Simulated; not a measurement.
Computed with an electronic-structure code on PBE0-D4/def2-TZVP structures; ΔE is electronic, products minus reactants. CCSD(T)/CBS adds triple-zeta CCSD(T) − MP2 to the extrapolated MP2 energy (def2 sets, frozen cores). This one scheme is used for every species. One conformer a species, not always the lowest.

Reaction (ligand exchange at the Si–C bond): `CNC(N)[SiH3]` + `OB(O)O` → `OB(O)O[SiH3]` + `CNCN`

```csv
species,HF/CBS(def2) energy (Eh)
`CNC(N)[SiH3]`,-479.46635
`OB(O)O`,-251.32754
`OB(O)O[SiH3]`,-541.48751
`CNCN`,-189.36104
```

(1) Work out ΔE.

Largest T1 diagnostic among the species: 0.012.

Answers

(1) ΔE = (-541.48751) + (-189.36104) − (-479.46635) − (-251.32754) = -0.05466 Eh = -143.5 kJ/mol. CCSD(T)/CBS gives -111.9 kJ/mol.

From PBE to PBE0 (25 % exact exchange), in def2-TZVPP and without D4, ΔE moves by −7.5 kJ/mol. The D4 term adds +5.4 kJ/mol with B3LYP and +3.0 kJ/mol with PBE0; it sums over pairs of atoms, weighted by their polarisabilities, and B3LYP, whose exchange is more repulsive, gets the larger term. In def2-TZVPP, CCSD(T) changes the Hartree–Fock value by +29.2 kJ/mol (the triples alone add +4.5 kJ/mol) and MP2 changes it by +27.9 kJ/mol.

B3LYP here is the variant with VWN-RPA as its local correlation; programs differ in this.

Wall-clock times of runs on species here (7 to 15 atoms): PBE0-D4/def2-TZVPP single point (4 runs), 1.3 to 4.1 s each on 2 to 4 threads; CCSD(T)/def2-TZVPP single point (4 runs), 3.5 s to 17 min each on 2 to 4 threads, plus one NVIDIA H100 GPU for one of the runs. They ran on AMD EPYC 7R13 or Arm Neoverse V1. The hosts and some GPUs were shared, and the program was a development build.
